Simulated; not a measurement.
Results of a calculation; reference values are marked as such.
Species: La3+. Configuration: [Kr] 4d10 5s2 5p5 6s1 (not the ground configuration).

Code: a radial shooting solver on a logarithmic mesh with Libxc functionals. Model: Dirac Kohn-Sham, RPBE, spin-unpolarised, spherical densities, finite nucleus; open shells fill j = l - 1/2 first; Fermi nuclear charge, rms radius 4.855 fm.

Energy parts (eV):
| part | energy |
|---|---|
| total | -231168.63 |
| kinetic | 247378.02 |
| electron-nucleus | -560852.35 |
| Hartree | 87838.91 |
| exchange-correlation | -5533.21 |

Orbitals (lengths in bohr, moments of r in powers of bohr):
orbital,occ.,eigenvalue (eV),<1/r>
1s1/2,2,-38746.77,62.02
2s1/2,2,-6190.454,14.59
2p1/2,2,-5839.537,14.57
2p3/2,4,-5426.455,13.25
3s1/2,2,-1347.069,5.255
3p1/2,2,-1199.188,5.167
3p3/2,4,-1118.654,4.838
3d3/2,4,-859.8576,4.700
3d5/2,6,-842.6281,4.617
4s1/2,2,-295.0787,2.171
4p1/2,2,-240.6407,2.068
4p3/2,4,-223.5099,1.961
4d3/2,4,-134.2636,1.744
4d5/2,6,-131.2824,1.718
5s1/2,2,-65.9285,0.8731
5p1/2,2,-50.5461,0.7844
5p3/2,3,-47.7680,0.7499
6s1/2,1,-22.1112,0.3836

The highest occupied level is 6s1/2 at -22.111 eV. The electron density at the nucleus is 3.52e+05 e/bohr^3.

The run behind this took 0.14 s of wall time on one thread (processor not recorded).
